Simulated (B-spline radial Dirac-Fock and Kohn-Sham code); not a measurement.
Core and valence levels of U⁴⁷⁺

System: the U⁴⁷⁺ ion, [Kr] 4d9; nuclear rms radius 5.8571 fm (A = 238).

Input of the calculation (task.json; shells as n, l, electrons):

```json
{"items": [{
  "Z": 92,
  "q": 47,
  "cfg": [[1, 0, 2], [2, 0, 2], [2, 1, 6], [3, 0, 2], [3, 1, 6], [3, 2, 10], [4, 0, 2], [4, 1, 6], [4, 2, 9]],
  "A": 238,
  "rrms": 5.8571,
  "do": ["binding"]
}]}
```

Command: `python xray_run.py task.json out`

Level of theory: Dirac-Fock ΔSCF + Breit + QED; an atomic code on a B-spline grid. Correlation and solid-state effects are left out. Energies are counted from the vacuum level. Not every subshell is listed.

All terms are in eV, carry their sign (relaxation lowers the binding energy) and add up to the binding energy; ⟨r⟩ is the mean radius of the orbital in the initial state.

| subshell | −ε (Koopmans) | relaxation | Gaunt | retardation | QED | binding energy | ⟨r⟩ (bohr) |
| --- | --- | --- | --- | --- | --- | --- | --- |
| K | 118649.8 | -73.52 | -532.90 | 51.69 | -256.15 | 117839.0 | 0.014 |
| L1 | 24146.9 | -32.26 | -66.24 | 5.29 | -42.37 | 24011.3 | 0.057 |
| L2 | 23336.7 | -37.93 | -110.70 | 10.75 | -3.32 | 23195.5 | 0.046 |
| L3 | 19505.8 | -32.04 | -70.89 | 16.75 | -5.52 | 19414.1 | 0.056 |
| M1 | 7793.0 | -9.81 | -14.10 | 1.16 | -10.15 | 7760.0 | 0.146 |
| M2 | 7429.8 | -10.99 | -22.99 | 1.87 | -1.11 | 7396.6 | 0.137 |
| M3 | 6521.6 | -9.00 | -14.59 | 3.55 | -1.54 | 6500.0 | 0.155 |
| M4 | 5955.9 | -11.41 | -10.39 | 0.96 | 0.68 | 5935.7 | 0.134 |
| N1 | 3418.4 | -1.73 | -4.39 | 0.44 | -3.14 | 3409.5 | 0.301 |
| N2 | 3251.7 | -1.88 | -6.93 | 0.63 | -0.33 | 3243.2 | 0.297 |
| N3 | 2968.6 | -1.50 | -4.36 | 1.16 | -0.48 | 2963.4 | 0.324 |
| N4,5 | 2675.2 | -1.63 | -2.46 | 0.39 | 0.11 | 2671.6 | 0.320 |

For the deepest level, K (1s), the Breit terms make up -0.408 % of the binding energy, QED -0.217 % and orbital relaxation -0.062 %.

Going to the tabulated ground configuration of the next ion removes an electron from N4,5 (4d), computed at 2671.6 eV. NIST lists 2646 ± 4 eV as the ionisation energy of this species (theoretical), -25.62 eV from the computed value. Where a p, d or f shell is open in either ion the computed value averages over both j values and all terms, while the table refers to the lowest levels; that difference holds spin-orbit splitting (largest in heavy or highly charged ions), term energies where several electrons share open shells, and correlation, and it can reach 10 % or more.
